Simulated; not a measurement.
Results of a calculation; reference values are marked as such.
Q: Species: the plutonium ion Pu32+. Configuration: [Kr] 4d10 4f14 5s2. Level of theory: non-relativistic Kohn-Sham, LDA (Slater exchange, Perdew-Wang correlation), spin-unpolarised, spherical densities, point nucleus; relativity is left out, which matters for an element this heavy (a radial shooting solver on a logarithmic mesh with Libxc functionals). Some entries of the table are withheld. Estimate them.

orbital  occ.  eigenvalue (eV)  <r> (bohr)
1s          2        -105941.9     0.01609
2s          2              (1)     0.06726
2p          6        -18656.56     0.05669
3s          2        -5556.524      0.1670
3p          6        -5273.885      0.1582
3d         10        -4745.254         (2)
4s          2        -2062.932      0.3513
4p          6        -1930.852         (3)
4d         10        -1684.368      0.3429
4f         14        -1342.977      0.3235
5s          2        -1042.865      0.6515
5p          0        -984.3037      0.6625
6s          0        -635.5614       1.045

A: 
(1) 2s eigenvalue (eV): -19230.42
(2) 3d <r> (bohr): 0.1368
(3) 4p <r> (bohr): 0.3495

Time and hardware: the calculation behind this took 0.1 s of wall time on one thread (processor not recorded).
